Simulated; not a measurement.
Initial-state core-level shifts of the bohrium ion Bh+ when its valence configuration changes from [Rn] 5f14 6d4 7s2. Method: scalar-relativistic Kohn-Sham, PBE, spin-polarised, spherical densities, finite nucleus; open shells are filled with parallel spins first (spin-orbit coupling, left out, can overturn this in heavy ions); Fermi nuclear charge, rms radius 5.97 fm (estimated from 0.836 A^(1/3) + 0.57 fm); computed with a radial shooting solver on a logarithmic mesh with Libxc functionals. Shifts are changes of the shell-averaged eigenvalues in eV (positive: less bound); the change of the density at the nucleus, which sets a Mossbauer isomer shift, is in e/bohr^3, on a base of 2.567e+07.

valence                    1s       3s       4p       5s  density at nucleus
5f13.5 6d4.5 7s2       -3.622   -4.114   -4.007   -3.830                +265
5f14 6d3.5 7s2 7p0.5   -1.947   -1.971   -1.964   -1.959                +109
5f13 6d4.5 7s2 7p0.5   -9.293  -10.321  -10.090   -9.709                +647
5f13 6d4 7s2 7p1      -11.314  -12.368  -12.127  -11.737                +764
5f13.5 6d3.5 7s2 7p1   -7.592   -8.134   -8.012   -7.820                +490
5f14 6d4 7p2           -3.760   -3.719   -3.728   -3.729               -1936
5f14 6d3.5 7s1.5 7p1   -2.861   -2.877   -2.872   -2.867                -344
5f13 6d4.5 7s1 7p1.5  -11.048  -12.064  -11.837  -11.457                -322
5f14 6d6               +3.170   +3.303   +3.282   +3.277               -1975

Run times: 10 timed runs behind this took 0.46 to 0.48 s of wall time each (median 0.47 s), on one thread (processor not recorded).
